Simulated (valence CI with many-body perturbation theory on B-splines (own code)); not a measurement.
## Energy levels of Ac75+

Computed by valence CI with perturbative core correlation (CI+MBPT): four valence electrons over a frozen Dirac-Fock core [Ne], radial functions for each j: 9 s, 9 p, 8 d, 6 f, 3 g, 1 h, with the one-electron correlation potential Σ1, the two-electron term Σ2, the three-electron term Σ3, Breit, model QED; selected CI, second order for the rest, scaled by the run's own slope (own B-spline code, finite nucleus).

The last digits are not significant, and no measured levels were compared; by estimate large intervals hold to a few tenths of a per cent, small ones and those within an open d or f shell to about a per cent.

Levels 1 to 42 of 42, with energies above the lowest level, (3s^2 3p1/2^2) J=0. "Leading %" is the weight of the configuration and term that name the level; weights of strongly mixed levels are sums over their largest components and can fall short, so below about 35 % the name and the second component can differ from the true leading terms, or belong to a minority configuration. In the jj column 3d3/2^4 stands for four electrons in 3d with j = 3/2.

| No. | Configuration | Term | J | E (eV) | Leading % | g | Second component | Leading jj |
| --- | --- | --- | --- | --- | --- | --- | --- | --- |
| 1 | 3s²3p² | ³P | 0 | 0.0 | 68 |  | 32 % 3s²3p² ¹S | 3s^2 3p1/2^2 (100 %) |
| 2 | 3s²3p² | ³P | 1 | 869.8 | 100 | 1.483 |  | 3s^2 3p1/2 3p3/2 (100 %) |
| 3 | 3s²3p² | ¹D | 2 | 881.0 | 66 | 1.149 | 34 % 3s²3p² ³P | 3s^2 3p1/2 3p3/2 (100 %) |
| 4 | 3s3p³ | ³P° | 2 | 1100.8 | 48 | 1.491 | 24 % 3s3p³ ⁵S° | 3s 3p1/2^2 3p3/2 (98 %) |
| 5 | 3s3p³ | ³D° | 1 | 1132.0 | 24 | 1.042 | 24 % 3s3p³ ¹P° | 3s 3p1/2^2 3p3/2 (76 %) |
| 6 | 3s²3p3d | ³F° | 2 | 1147.9 | 74 | 0.749 | 19 % 3s²3p3d ¹D° | 3s^2 3p1/2 3d3/2 (99 %) |
| 7 | 3s²3p3d | ³D° | 1 | 1209.3 | 39 | 0.894 | 24 % 3s²3p3d ¹P° | 3s^2 3p1/2 3d3/2 (76 %) |
| 8 | 3s²3p3d | ³P° | 2 | 1364.2 | 47 | 1.273 | 34 % 3s²3p3d ³D° | 3s^2 3p1/2 3d5/2 (98 %) |
| 9 | 3s²3p3d | ³F° | 3 | 1366.9 | 48 | 1.093 | 30 % 3s²3p3d ¹F° | 3s^2 3p1/2 3d5/2 (100 %) |
| 10 | 3s3p²3d | ³D | 1 | 1384.8 | 47 | 0.457 | 35 % 3s3p²3d ⁵F | 3s 3p1/2^2 3d3/2 (100 %) |
| 11 | 3s3p²3d | ³D | 2 | 1394.5 | 30 | 1.100 | 16 % 3s3p²3d ⁵F | 3s 3p1/2^2 3d3/2 (99 %) |
| 12 | 3s3p²3d | ³D | 3 | 1595.2 | 38 | 1.326 | 17 % 3s3p²3d ⁵D | 3s 3p1/2^2 3d5/2 (99 %) |
| 13 | 3s3p²3d | ³D | 2 | 1613.2 | 26 | 1.031 | 24 % 3s3p²3d ³F | 3s 3p1/2^2 3d5/2 (99 %) |
| 14 | 3s²3p² | ³P | 2 | 1760.5 | 65 | 1.309 | 34 % 3s²3p² ¹D | 3s^2 3p3/2^2 (99 %) |
| 15 | 3s²3p² | ¹S | 0 | 1786.1 | 67 |  | 32 % 3s²3p² ³P | 3s^2 3p3/2^2 (99 %) |
| 16 | 3s3p³ | ³D° | 2 | 1956.3 | 49 | 1.519 | 45 % 3s3p³ ⁵S° | 3s 3p1/2 3p3/2^2 (95 %) |
| 17 | 3s3p³ | ³D° | 3 | 1981.1 | 95 | 1.304 |  | 3s 3p1/2 3p3/2^2 (95 %) |
| 18 | 3s3p³ | ³P° | 0 | 1993.0 | 82 |  | 18 % 3s²3p3d ³P° | 3s 3p1/2 3p3/2^2 (82 %) |
| 19 | 3s3p³ | ¹D° | 2 | 2010.1 | 50 | 1.090 | 16 % 3s²3p3d ³D° | 3s 3p1/2 3p3/2^2 (64 %) |
| 20 | 3s3p³ | ³P° | 1 | 2012.8 | 28 | 1.251 | 19 % 3s3p³ ³S° | 3s 3p1/2 3p3/2^2 (75 %) |
| 21 | 3s3p³ | ³P° | 1 | 2029.2 | 32 | 1.321 | 28 % 3s3p³ ³S° | 3s 3p1/2 3p3/2^2 (98 %) |
| 22 | 3s²3p3d | ³F° | 3 | 2065.2 | 48 | 1.065 | 38 % 3s²3p3d ¹F° | 3s^2 3p3/2 3d3/2 (95 %) |
| 23 | 3s²3p3d | ³P° | 1 | 2076.1 | 41 | 1.117 | 30 % 3s²3p3d ³D° | 3s^2 3p3/2 3d3/2 (76 %) |
| 24 | 3s²3p3d | ³P° | 0 | 2076.9 | 81 |  | 18 % 3s3p³ ³P° | 3s^2 3p3/2 3d3/2 (81 %) |
| 25 | 3s²3p3d | ³D° | 2 | 2077.2 | 34 | 1.050 | 26 % 3s3p³ ¹D° | 3s^2 3p3/2 3d3/2 (61 %) |
| 26 | 3s3p²3d | ⁵F | 2 | 2218.7 | 32 | 1.114 | 14 % 3s3p²3d ³P | 3s 3p1/2 3p3/2 3d3/2 (83 %) |
| 27 | 3s3p²3d | ⁵D | 0 | 2225.4 | 77 |  | 14 % 3s3p²3d ³P | 3s 3p1/2 3p3/2 3d3/2 (96 %) |
| 28 | 3s²3p3d | ³F° | 4 | 2225.8 | 99 | 1.231 |  | 3s^2 3p3/2 3d5/2 (99 %) |
| 29 | 3s3p²3d | ⁵D | 1 | 2228.3 | 49 | 1.101 | 23 % 3s3p²3d ⁵F | 3s 3p1/2 3p3/2 3d3/2 (100 %) |
| 30 | 3s3p²3d | ⁵F | 3 | 2235.7 | 41 | 1.110 | 36 % 3s3p²3d ³F | 3s 3p1/2 3p3/2 3d3/2 (99 %) |
| 31 | 3s²3p3d | ¹D° | 2 | 2239.3 | 43 | 1.208 | 43 % 3s²3p3d ³P° | 3s^2 3p3/2 3d5/2 (98 %) |
| 32 | 3p⁴ | ³P | 2 | 2250.8 | 35 | 1.225 | 18 % 3p⁴ ¹D | 3p1/2^2 3p3/2^2 (53 %) |
| 33 | 3s3p²3d | ³G | 4 | 2258.0 | 33 | 1.132 | 21 % 3s3p²3d ¹G | 3s 3p1/2 3p3/2 3d3/2 (98 %) |
| 34 | 3s²3p3d | ³D° | 3 | 2264.6 | 65 | 1.205 | 32 % 3s²3p3d ¹F° | 3s^2 3p3/2 3d5/2 (97 %) |
| 35 | 3p⁴ | ¹S | 0 | 2270.0 | 43 |  | 23 % 3p⁴ ³P | 3p1/2^2 3p3/2^2 (65 %) |
| 36 | 3s3p²3d | ³F | 2 | 2274.5 | 52 | 0.905 | 9 % 3s²3d² ³F | 3s 3p1/2 3p3/2 3d3/2 (86 %) |
| 37 | 3s²3p3d | ¹P° | 1 | 2278.7 | 62 | 1.069 | 26 % 3s²3p3d ³P° | 3s^2 3p3/2 3d5/2 (98 %) |
| 38 | 3s3p²3d | ³D | 3 | 2285.1 | 32 | 1.191 | 19 % 3s3p²3d ¹F | 3s 3p1/2 3p3/2 3d3/2 (98 %) |
| 39 | 3s3p²3d | ³P | 1 | 2291.0 | 28 | 1.580 | 24 % 3s3p²3d ⁵P | 3s 3p1/2 3p3/2 3d3/2 (99 %) |
| 40 | 3s3p²3d | ³G | 3 | 2295.2 | 38 | 0.981 | 20 % 3s3p²3d ³F | 3s 3p1/2 3p3/2 3d3/2 (99 %) |
| 41 | 3s3p²3d | ³D | 1 | 2296.8 | 47 | 0.842 | 14 % 3s3p²3d ¹P | 3s 3p1/2 3p3/2 3d3/2 (99 %) |
| 42 | 3s3p²3d | ³D | 2 | 2297.3 | 21 | 1.308 | 16 % 3s3p²3d ⁵P | 3s 3p1/2 3p3/2 3d3/2 (82 %) |

The ionisation energy to 3s²3p ²P°1/2 of the next ion comes out as 10485 eV (NIST: 10480 ± 100 eV (theoretical)). All 42 levels together are meant to be complete up to 2328.9 eV.

Time and hardware: the run behind this needed 32 s of wall time on one thread of Arm Neoverse V1. The host was shared with other jobs, which can slow a run.
